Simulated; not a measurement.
Start from `[CH3][Sn]([NH2])([NH2])[NH2]` and change one atom or group to get `[NH2][Sn]([NH2])([NH2])[Cl]`.

PBE0-D4/def2-TZVP geometries, multiplicity 1. Each molecule was computed in one conformer, which needn't be the lowest.

Elements past krypton have def2 core potentials.

```csv
property,`[CH3][Sn]([NH2])([NH2])[NH2]`
size of the dipole moment (ωB97M-V/def2-TZVPP) / D,1.36
size of the dipole moment (PBE/def2-TZVPP) / D,1.23
HOMO–LUMO gap (PBE/def2-TZVPP) / eV,4.41
HOMO energy (PBE0/def2-TZVPP) / eV,-6.70
HOMO–LUMO gap (B3LYP/def2-TZVPP) / eV,6.10
LUMO energy (ωB97M-V/def2-TZVPP) / eV,1.53
```

**Question.** What does the change do to each property? (Best estimate.)

**Answer.** The program gave:
```csv
property,`[NH2][Sn]([NH2])([NH2])[Cl]`,shift
size of the dipole moment (ωB97M-V/def2-TZVPP) / D,0.35,-1.01
size of the dipole moment (PBE/def2-TZVPP) / D,0.56,-0.67
HOMO–LUMO gap (PBE/def2-TZVPP) / eV,4.49,0.08
HOMO energy (PBE0/def2-TZVPP) / eV,-7.73,-1.03
HOMO–LUMO gap (B3LYP/def2-TZVPP) / eV,6.26,0.16
LUMO energy (ωB97M-V/def2-TZVPP) / eV,0.95,-0.58
```

With PBE0 the HOMO falls by 1.03 eV and the LUMO falls by 0.87 eV, so the gap widens by about 0.16 eV. PBE moves the HOMO by -1.00 eV and ωB97M-V by -1.01 eV. The zero-point energy changes by -90.1 kJ/mol with -9 modes. Dipoles are sizes alone; their direction can turn.

Positive LUMOs are unbound, so they and the gaps depend on the basis.

B3LYP here is the variant with VWN-RPA as its local correlation; programs differ in this.

Wall-clock times of runs on species here (11 to 14 atoms): PBE0-D4/def2-TZVPP single point (2 runs), 2.4 to 3.3 s each; B97M-V/def2-TZVPP single point (2 runs), 7 s each; wB97M-V/def2-TZVPP single point (2 runs), 9 to 12 s each; PBE0-D4/def2-TZVP relaxation (2 runs), 75 s to 2 min each; PBE0-D4/def2-TZVP vibrational analysis (2 runs), 2.1 to 5.1 min each. They ran on 4 to 8 threads of Arm Neoverse V1 or Intel Xeon Platinum 8488C. The hosts were shared with other jobs. The program was a development build.
